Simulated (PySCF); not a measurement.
Al(H)2(Me)(OH2) (CH₇AlO), SMILES O.[CH3][AlH2] (of its parts, which are bonded in the computed structure), neutral, multiplicity 1.

The structure is a stationary point at B3LYP-D3(BJ)/def2-SVP.

All values below come from B3LYP/def2-TZVPD (PySCF).

Symmetry labels are those of the subgroup Cs that the program uses (full group Cs).

Computed valence orbital energies around the gap with their symmetry:
```tsv
orbital	symmetry	energy (eV)
HOMO−7	A"	-17.07
HOMO−6	A'	-14.23
HOMO−5	A'	-11.86
HOMO−4	A"	-10.09
HOMO−3	A'	-10.04
HOMO−2	A'	-9.52
HOMO−1	A"	-7.34
HOMO	A'	-7.05
LUMO	A'	-1.35
LUMO+1	A'	0.29
LUMO+2	A"	0.54
LUMO+3	A'	0.69
```
